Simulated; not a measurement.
C5H8O2 can be A, `C/C=C/C(=O)OC`, or B, `CC(=O)CC(C)=O`.

Isolated molecules relaxed with PBE0-D4/def2-TZVP; ΔE leaves out vibrations. CBS: MP2 limit from def2 TZ/QZ plus the TZ coupled-cluster correction, frozen cores. DFT in def2-TZVPP. B3LYP here is the variant with VWN-RPA as its local correlation; programs differ in this. Each species was taken in one conformer, which may not be the lowest.

A:

Z-matrix (Å, degrees):
```
C
C 1 1.483
H 1 1.091 2 112.1
H 1 1.095 2 110.5 3 121.3
H 1 1.095 2 110.5 3 -121.3
C 2 1.330 1 125.3 3 -0.0
H 2 1.088 1 117.6 3 180.0
C 6 1.472 2 120.6 1 -180.0
H 6 1.085 2 122.1 1 0.0
O 8 1.205 6 126.1 2 -0.0
O 8 1.343 6 110.7 2 180.0
C 11 1.421 8 115.1 6 180.0
H 12 1.091 11 110.7 8 -60.3
H 12 1.091 11 110.7 8 60.2
H 12 1.088 11 105.9 8 180.0
```

B:

Z-matrix (Å, degrees):
```
C
C 1 1.498
H 1 1.094 2 109.8
H 1 1.094 2 109.3 3 -116.7
H 1 1.088 2 110.5 3 122.5
O 2 1.205 1 123.4 3 -129.5
C 2 1.523 1 115.8 3 48.2
C 7 1.523 2 107.1 1 -89.0
H 7 1.090 2 111.0 1 28.9
H 7 1.090 2 108.2 1 151.3
C 8 1.498 7 115.8 2 -88.4
O 8 1.205 7 120.7 2 89.4
H 11 1.094 8 109.8 7 47.9
H 11 1.094 8 109.2 7 -68.8
H 11 1.088 8 110.4 7 170.5
```

Task: Which is lower in electronic energy at CCSD(T)/CBS, and by how much? (Best estimate.)

Result: the program gave: B, by 5.1 kcal/mol.

Task: Give E(B) − E(A) in kcal/mol with PBE-D4, CCSD/def2-TZVPP, CCSD(T)/def2-TZVPP, B3LYP-D4, HF/def2-TZVPP, B2PLYP, ωB97M-V. (Estimate.)

Result: Computed: PBE-D4 -5.5, CCSD/def2-TZVPP -5.3, CCSD(T)/def2-TZVPP -5.1, B3LYP-D4 -4.3, HF/def2-TZVPP -3.6, B2PLYP -4.1, ωB97M-V -5.5. None reverses the order clearly.

Largest T1 diagnostic: 0.015.

In def2-TZVPP, CCSD(T) changes the Hartree–Fock value by −1.5 kcal/mol (the triples alone add +0.1 kcal/mol) and MP2 changes it by −2.1 kcal/mol. The D4 term adds −1.1 kcal/mol with B3LYP and −0.7 kcal/mol with PBE0; it sums over pairs of atoms, weighted by their polarisabilities, and B3LYP, whose exchange is more repulsive, gets the larger term.

Wall-clock times of runs on species here (15 atoms): PBE-D4/def2-TZVPP single point (2 runs), 3.5 to 4.5 s each; B3LYP-D4/def2-TZVPP single point (2 runs), 3.8 to 4.4 s each; wB97M-V/def2-TZVPP single point (2 runs), 8 s each; B97M-V/def2-TZVPP single point, 9.5 s; PBE0-D4/def2-TZVP relaxation (2 runs), 16 to 26 s each; PBE0-D4/def2-TZVP vibrational analysis, 4.3 min. They ran on one NVIDIA H100 GPU, with 2 threads of AMD EPYC 7R13. The hosts and some GPUs were shared, so the times are rough. The program was a development build.
